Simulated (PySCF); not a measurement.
ClO, charge +1, triplet, geometry from GFN2-xTB (a state made from the parent by changing its charge; the spin is typed, not shown lowest). Base run: PBE0/6-311G** (PySCF).

Input for PySCF:
```python
from pyscf import gto, scf, dft

mol = gto.Mole()
mol.atom = '''
    Cl   -0.000000   -0.000000   -0.463141
    O     0.000000    0.000000    0.984174
'''
mol.basis = '6-311g**'
mol.charge = 1
mol.spin = 2
mol.verbose = 4
mol.build()

mf = dft.UKS(mol)
mf.xc = 'pbe0'
mf.kernel()
mf.analyze()
```

Variants of this job, named by their change:

| change | ΔE vs base (mEh) | fitting functions |
|---|---|---|
| base | 0.000 | - |
| auxbasis = def2-universal-jfit | 513.8 | 100 |
| auxbasis = def2-tzvp-ri | -23.183 | 189 |
| auxbasis = autoaux | 0.089 | 312 |
| auxbasis = even-tempered beta=1.6 | 0.006 | 473 |
| exchange = seminumerical (SGX) (with mf = sgx.sgx_fit(mf, auxbasis='def2-universal-jfit'); with mf.with_df.dfj = True) | -0.056 | 100 |
| auxbasis = even-tempered beta=2.0 | 0.000 | 319 |
| auxbasis = def2-svp-ri | -574.3 | 110 |
| auxbasis = even-tempered beta=3.0 | -2.382 | 212 |
| auxbasis = cc-pvtz-jkfit | 0.007 | 200 |

A fitting set is made for a task (jfit for Coulomb, jkfit for Coulomb and exchange, ri for correlation) and for a family of orbital bases.

Open shells are given as the SCF converged; they aren't shown to be the lowest states, and a large step between rows can be another state.
